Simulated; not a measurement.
Computed with an electronic-structure code on PBE0-D4/def2-TZVP structures; ΔE is electronic, products minus reactants. CBS: MP2 limit from def2 TZ/QZ plus the TZ coupled-cluster correction, frozen cores. This one scheme is used for every species. Functionals use def2-TZVPP. B3LYP here is the variant with VWN-RPA as its local correlation; programs differ in this. HSE06 is defined as in plane-wave codes. Each species was taken in one conformer, which may not be the lowest.

`[F][AlH][CH2][SiH3]` + `CS[SiH3]` → `[SiH3][CH2][AlH][S][SiH3]` + `CF`  (formal exchange of groups at the Al–F bond)

`[F][AlH][CH2][SiH3]`:

```xyz
10

F    -1.637    2.137   -1.056
Al   -0.702    0.823   -1.416
C     0.690    0.329   -0.166
Si    0.149   -0.857    1.172
H    -1.030    0.067   -2.760
H     1.509   -0.142   -0.723
H     1.082    1.231    0.316
H    -0.428   -2.089    0.562
H    -0.907   -0.234    2.016
H     1.274   -1.266    2.055
```

`CS[SiH3]`:

Cartesian coordinates in Å:
```
C 1.119 0.704 0.757
S 0.390 0.887 -0.896
Si -1.078 -0.645 -0.789
H 0.379 0.888 1.535
H 1.908 1.452 0.837
H 1.557 -0.285 0.886
H -1.789 -0.635 -2.091
H -2.036 -0.392 0.320
H -0.450 -1.974 -0.559
```

`[SiH3][CH2][AlH][S][SiH3]`:

Z-matrix (Å, degrees):
```
Si
C 1 1.867
H 1 1.488 2 112.6
H 1 1.488 2 110.1 3 -120.9
H 1 1.490 2 110.1 3 120.6
Al 2 1.943 1 113.5 3 -174.7
H 2 1.096 1 108.7 3 -54.7
H 2 1.095 1 108.1 3 62.3
S 6 2.185 2 123.5 1 -76.2
H 6 1.580 2 122.6 1 102.5
Si 9 2.135 6 104.3 2 -1.0
H 11 1.484 9 110.8 6 93.9
H 11 1.484 9 107.2 6 -147.1
H 11 1.485 9 111.8 6 -27.8
```

`CF`:

Cartesian coordinates in Å:
```
C 0.019 0.057 -0.010
F -0.414 -1.232 0.206
H -0.848 0.710 -0.128
H 0.629 0.082 -0.915
H 0.614 0.382 0.847
```

```json
{"level": "LDA (SPW92)", "ΔE (kJ/mol)": "95.9", "difference from CCSD(T)/CBS": "-8.3"}
{"level": "PBE-D4", "ΔE (kJ/mol)": "93.8", "difference from CCSD(T)/CBS": "-10.4"}
{"level": "revPBE-D4", "ΔE (kJ/mol)": "95.0", "difference from CCSD(T)/CBS": "-9.2"}
{"level": "BLYP-D4", "ΔE (kJ/mol)": "100.0", "difference from CCSD(T)/CBS": "-4.2"}
{"level": "PBE0-D4", "ΔE (kJ/mol)": "92.5", "difference from CCSD(T)/CBS": "-11.7"}
{"level": "B3LYP-D4", "ΔE (kJ/mol)": "98.4", "difference from CCSD(T)/CBS": "-5.8"}
{"level": "r2SCANh-D4", "ΔE (kJ/mol)": "98.8", "difference from CCSD(T)/CBS": "-5.4"}
{"level": "r2SCAN0-D4", "ΔE (kJ/mol)": "98.2", "difference from CCSD(T)/CBS": "-6.0"}
{"level": "BHLYP-D4", "ΔE (kJ/mol)": "95.5", "difference from CCSD(T)/CBS": "-8.7"}
{"level": "CAM-B3LYP-D4", "ΔE (kJ/mol)": "102.3", "difference from CCSD(T)/CBS": "-1.9"}
{"level": "ωB97X-V", "ΔE (kJ/mol)": "99.1", "difference from CCSD(T)/CBS": "-5.1"}
{"level": "ωB97M-V", "ΔE (kJ/mol)": "100.9", "difference from CCSD(T)/CBS": "-3.3"}
{"level": "B2PLYP", "ΔE (kJ/mol)": "108.3", "difference from CCSD(T)/CBS": "4.1"}
{"level": "PBE-QIDH", "ΔE (kJ/mol)": "100.8", "difference from CCSD(T)/CBS": "-3.4"}
{"level": "PBE", "ΔE (kJ/mol)": "100.3", "difference from CCSD(T)/CBS": "-3.9"}
{"level": "revPBE", "ΔE (kJ/mol)": "102.6", "difference from CCSD(T)/CBS": "-1.6"}
{"level": "BLYP", "ΔE (kJ/mol)": "111.1", "difference from CCSD(T)/CBS": "6.9"}
{"level": "r2SCAN", "ΔE (kJ/mol)": "101.6", "difference from CCSD(T)/CBS": "-2.6"}
{"level": "PBE0", "ΔE (kJ/mol)": "98.8", "difference from CCSD(T)/CBS": "-5.4"}
{"level": "B3LYP", "ΔE (kJ/mol)": "108.5", "difference from CCSD(T)/CBS": "4.3"}
{"level": "r2SCANh", "ΔE (kJ/mol)": "101.3", "difference from CCSD(T)/CBS": "-2.9"}
{"level": "r2SCAN0", "ΔE (kJ/mol)": "100.9", "difference from CCSD(T)/CBS": "-3.3"}
{"level": "HSE06", "ΔE (kJ/mol)": "98.2", "difference from CCSD(T)/CBS": "-6.0"}
{"level": "BHLYP", "ΔE (kJ/mol)": "106.6", "difference from CCSD(T)/CBS": "2.4"}
{"level": "CAM-B3LYP", "ΔE (kJ/mol)": "109.4", "difference from CCSD(T)/CBS": "5.2"}
{"level": "LC-ωPBE", "ΔE (kJ/mol)": "104.7", "difference from CCSD(T)/CBS": "0.5"}
{"level": "RPA@PBE/def2-TZVPP", "ΔE (kJ/mol)": "97.9", "difference from CCSD(T)/CBS": "-6.3"}
{"level": "HF/def2-SVP", "ΔE (kJ/mol)": "87.7", "difference from CCSD(T)/CBS": "-16.5"}
{"level": "MP2/def2-SVP", "ΔE (kJ/mol)": "102.4", "difference from CCSD(T)/CBS": "-1.8"}
{"level": "CCSD/def2-SVP", "ΔE (kJ/mol)": "95.9", "difference from CCSD(T)/CBS": "-8.3"}
{"level": "HF/def2-TZVPP", "ΔE (kJ/mol)": "100.9", "difference from CCSD(T)/CBS": "-3.3"}
{"level": "MP2/def2-TZVPP", "ΔE (kJ/mol)": "107.6", "difference from CCSD(T)/CBS": "3.4"}
{"level": "SCS-MP2/def2-TZVPP", "ΔE (kJ/mol)": "106.8", "difference from CCSD(T)/CBS": "2.6"}
{"level": "CCSD/def2-TZVPP", "ΔE (kJ/mol)": "102.9", "difference from CCSD(T)/CBS": "-1.3"}
{"level": "CCSD(T)/def2-TZVPP", "ΔE (kJ/mol)": "101.2", "difference from CCSD(T)/CBS": "-3.0"}
{"level": "MP2/def2-QZVPP", "ΔE (kJ/mol)": "110.4", "difference from CCSD(T)/CBS": "6.2"}
{"level": "SCS-MP2/def2-QZVPP", "ΔE (kJ/mol)": "109.5", "difference from CCSD(T)/CBS": "5.3"}
{"level": "HF/CBS(def2)", "ΔE (kJ/mol)": "104.1", "difference from CCSD(T)/CBS": "-0.1"}
{"level": "MP2/CBS(def2)", "ΔE (kJ/mol)": "110.7", "difference from CCSD(T)/CBS": "6.5"}
{"level": "CCSD/CBS(def2)", "ΔE (kJ/mol)": "105.9", "difference from CCSD(T)/CBS": "1.7"}
{"level": "CCSD(T)/CBS", "ΔE (kJ/mol)": "104.2", "difference from CCSD(T)/CBS": "0"}
```

**Question.** What do rigid-rotor, harmonic-oscillator terms from PBE0-D4/def2-TZVP frequencies (298.15 K, 1 bar) make of the CCSD(T)/CBS value? (Estimate.)

**Answer.** The program gave: ΔZPE = +2.6 kJ/mol, ΔH = +107.6 kJ/mol, ΔS = -21 J/(mol·K), ΔG = +113.7 kJ/mol. Modes under 50 cm⁻¹ make the entropy rough.

Largest T1 diagnostic among the species: 0.012.

Leaving LDA and LC-ωPBE aside and taking each functional with its dispersion term where it has one, the values, not all of them listed here, spread over 16.3 kJ/mol, from HSE06-D4 to B2PLYP. LDA lies −4.4 kJ/mol from PBE without D4. At CCSD(T), def2-SVP lies −9.6 kJ/mol from the extrapolated value and def2-TZVPP −3.0 kJ/mol. The D4 term adds −10.1 kJ/mol with B3LYP and −6.3 kJ/mol with PBE0; it sums over pairs of atoms, weighted by their polarisabilities, and B3LYP, whose exchange is more repulsive, gets the larger term.

CCSD(T)/CBS has its own doubt, a few kJ/mol and more with outer-core shells, so smaller differences from it don't rank the levels.

Wall times of runs on species here (5 to 14 atoms): HSE06-D4/def2-TZVPP single point, 0.65 s on 2 threads; PBE-D4/def2-TZVPP single point (4 runs), 0.7 to 4.8 s each on 2 to 4 threads; LC-wPBE/def2-TZVPP single point (3 runs), 1.2 to 6 s each on 2 to 4 threads; r2SCANh-D4/def2-TZVPP single point (4 runs), 1.2 to 12 s each on 2 to 4 threads; CCSD(T)/def2-QZVPP single point, 16 s on 2 threads; PBE0-D4/def2-TZVP vibrational analysis (4 runs), 7.5 s to 5.4 min each on 2 to 4 threads. They ran on Arm Neoverse V1 or Arm Neoverse V2 (where recorded). Some hosts were shared with other jobs. The program was a development build.
